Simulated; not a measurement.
CHBNO, SMILES `N#C[B-]O` (charge -1, multiplicity 3).

Cartesian coordinates (Å):
SMILES: N#C[B-]O
```xyz
5

N      2.1744    -0.3835    -0.0574
C      1.0914     0.1007    -0.0064
B     -0.2195     0.7709     0.0614
O     -1.5353     0.2371     0.0390
H     -1.5109    -0.7252    -0.0366
```
Charge -1, spin multiplicity 3.

Give the natural occupations of the active orbitals, the CASSCF energy and the corrected energy for the program with SC-NEVPT2@CASSCF(6e,6o)/aug-cc-pVTZ // B3LYP-D3(BJ)/def2-TZVPD.


```yaml
natural_occupations: 1.95, 1.94, 1.01, 1.00, 0.06, 0.05
CASSCF energy: -192.5673 Ha
corrected_energy: -193.1582 Ha
```
